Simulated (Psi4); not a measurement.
The Psi4 input:
```
memory 2 GB

molecule {
0 4
P     0.00000000    0.00000000    0.00000000
}

set {
  basis 6-31g**
  reference uks
}

energy('bhhlyp')
print_variables()
```

Q: What does this run give for the <S^2>, total energy, number of basis functions?

A: 
```
Item                                Value
-------------------------  --------------
<S^2>                               3.750
total energy               -341.247456 Ha
number of basis functions              19
```

These values belong to the state on which the SCF converged, which isn't shown to be the lowest.
